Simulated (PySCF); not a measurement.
Al2(mu-H)2(H)4 (Al₂H₆), SMILES [AlH3].[AlH3] (of the two monomers; the molecule is their bridged dimer), neutral, multiplicity 1.

Coordinates come from a PBE0-D3(BJ)/def2-TZVP optimisation. The isomer is the one that the SMILES or the coordinates give; other isomers of the formula were not compared.

Computed with PBE/def2-TZVPD run with PySCF.

Gas-phase values at a fixed geometry.

```yaml
total_energy: -488.16266 hartree
point_group: D2h
highest_occupied_level: -7.35 eV
lowest_empty_level: -1.90 eV
orbital_gap: 5.45 eV
dipole_moment: 0.00 D
quadrupole, principal values (traceless, Buckingham form, about the centre of nuclear charge): -5.51, -0.89, 6.40 D·Å
mean_static_polarisability: 66.4 bohr³ (9.84 Å³)
polarisability_principal_values: 54.8, 64.7, 79.6 bohr³
```
